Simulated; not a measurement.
Reactions of H₃InO₂ (`[OH][InH][OH]`).

Program: an electronic-structure code. Geometries: PBE0-D4/def2-TZVP. ΔE: electronic, gas phase. CCSD(T)/CBS is the MP2 limit (def2-TZVPP, def2-QZVPP) plus CCSD(T) − MP2 in def2-TZVPP, frozen cores. This one scheme is used for every species, atoms too. Open shells (•) are unrestricted, without spin–orbit coupling. Spin–orbit coupling would lower the free atoms: a little for O; strongly for In. def2 core potentials past Kr. For Br, In outer-core shells are correlated without core-valence functions, so the limit isn't a true one: a few kJ/mol of doubt a bond, and 10 to 20 or more in all where bonds break to atoms. Scalar relativity is left out up to krypton. One conformer a species, not always the lowest.

Task: Order these by ΔE at CCSD(T)/CBS, lowest first. (Estimate.)
A. `[OH][InH][OH]` → `[OH][InH]`• + `[OH]`•
B. `[OH][InH][OH]` + CH₃NH₂ → `C[NH][InH][OH]` + H₂O
C. `[OH][InH][OH]` + H₂S → `[OH][InH][SH]` + H₂O
D. `[OH][InH][OH]` + HBr → `[OH][InH][Br]` + H₂O
E. `[OH][InH][OH]` + H–F → `[OH][InH][F]` + H₂O
F. `[OH][InH][OH]` + HCl → `[OH][InH][Cl]` + H₂O
G. `[OH][InH][OH]` → 3 H• + In• + 2 O•
H. `[OH][InH][OH]` + `[ZnH2]` → `[OH][InH][ZnH]` + H₂O

Result: D (-1.09 eV), F (-0.95 eV), C (-0.64 eV), H (-0.44 eV), E (-0.28 eV), B (+0.21 eV), A (+4.13 eV), G (+18.85 eV).

Largest T1 diagnostic: 0.021, for `[OH][InH]`•.

Wall-clock times of runs on species here (2 to 10 atoms): PBE0-D4/def2-TZVPP single point (16 runs), 0.15 to 4.3 s each; PBE0-D4/def2-TZVP vibrational analysis (13 runs), 0.8 s to 1.7 min each. They ran on 2 to 4 threads of various AMD EPYC and Arm Neoverse processors (where recorded). Some hosts were shared, and the program was a development build.
